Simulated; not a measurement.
Reactions of CH2Cl2, SMILES `ClCCl`.

Computed with an electronic-structure code on PBE0-D4/def2-TZVP structures; ΔE is electronic, products minus reactants. CCSD(T)/CBS is the MP2 limit (def2-TZVPP, def2-QZVPP) plus CCSD(T) − MP2 in def2-TZVPP, frozen cores. This one scheme is used for every species. DFT in def2-TZVPP. def2 core potentials past Kr. For I outer-core shells are correlated without core-valence functions, which leaves a few kJ/mol of doubt a bond. One conformer a species, not always the lowest.

| reaction | PBE-D4 (kJ/mol) |
| --- | --- |
| `ClCCl` + HI → `ClCI` + HCl | -13 |
| `ClCCl` + `C[CH2][AlH2]` → `C[CH]([AlH2])CCl` + HCl | -36 |
| `ClCCl` + `FC[SiH3]` → `FC([SiH3])CCl` + HCl | -41 |
| `ClCCl` + `C#CC` → `C#CCCCl` + HCl | -29 |

(1) Give the CCSD(T)/CBS values in the same order. (Best estimate.)

Largest T1 diagnostic: 0.011, for `C#CC`.

## Answers

(1) The program gave: -20, -43, -48, -39 kJ/mol.

Wall-clock times of runs on species here: PBE0-D4/def2-TZVP vibrational analysis (7 runs), 1.5 to 58 s each. They ran on 2 to 4 threads of various Arm Neoverse processors (where recorded). Some shared hosts; development build.
